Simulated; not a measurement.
Values are calculated unless marked as measured or tabulated.
Species: Pu XCIII. Configuration: [He].

Level of theory: non-relativistic Kohn-Sham, LB94 model potential, spin-polarised, spherical densities, point nucleus; relativity is left out, which matters for an element this heavy (a radial shooting solver on a logarithmic mesh with Libxc functionals).

Energy parts (hartree):
part                   energy
kinetic             8771.2155
electron-nucleus  -17607.0782
Hartree              117.0063
(The LB94 potential has no energy functional, so no total or exchange-correlation energy is given.)

Orbitals (lengths in bohr, moments of r in powers of bohr; r(90%) holds 90 % of the orbital's charge):
| orbital | occ. | eigenvalue (hartree) | r(90%) |
|---|---|---|---|
| 1s | 2 | -4351.330 | 0.0285 |

The highest occupied level is 1s at -118406 eV. For comparison, the ionisation energy in NIST's Atomic Spectra Database is 136305 eV (theoretical). In exact Kohn-Sham theory the highest level is minus the ionisation energy; the functional's error, spin-orbit coupling or QED terms that a run lacks, the filling of open shells and the uncertainty of a tabulated value can all part the two. The electron density at the nucleus is 5.247e+05 e/bohr^3. Summed over all electrons, <r^2> = 0.0006855 bohr^2, which gives a Langevin (diamagnetic) susceptibility term of -0.000543 x 10^-6 cm^3/mol. The density falls to 0.001 e/bohr^3 at r = 0.11 bohr.

Time and hardware: the run behind this needed 0.05 s of wall time on one thread (processor not recorded).
